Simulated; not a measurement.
All-electron atom: N V in [He] 2p1 (not the ground configuration).

Method: Dirac Kohn-Sham, LDA (Slater exchange, Perdew-Zunger correlation), spin-unpolarised, spherical densities, finite nucleus; open shells fill j = l - 1/2 first; Fermi nuclear charge, rms radius 2.5582 fm; computed with a radial shooting solver on a logarithmic mesh with Libxc functionals.

Energy parts (eV):
total: -1293.754
kinetic: 1291.015
electron-nucleus: -2776.729
Hartree: 306.236
exchange-correlation: -114.276

Orbitals (lengths in bohr, moments of r in powers of bohr; r(max) is where P^2 peaks):
orbital  occ.  eigenvalue (eV)  r(max)    <r^2>   <1/r>  small-component weight
1s1/2       2        -473.9769  0.1487  0.07113   6.633                5.85e-04
2s1/2       0         -86.0674  0.8984    1.320   1.380                1.01e-04
2p1/2       1         -76.2091  0.7624    1.138   1.312                9.16e-05
2p3/2       0         -76.1664  0.7630    1.139   1.310                9.15e-05
3p1/2       0         -29.9244   2.418    7.586  0.5484                3.61e-05
3p3/2       0         -29.9127   2.419    7.592  0.5481                3.61e-05

The highest occupied level is 2p1/2 at -76.209 eV. The configuration is held as typed, so some empty levels lie below it. The density falls to 0.001 e/bohr^3 at r = 2.13 bohr. The electron density at the nucleus is 199.4 e/bohr^3.

Time and hardware: the run behind this took 0.03 s (wall time) on one thread (processor not recorded).
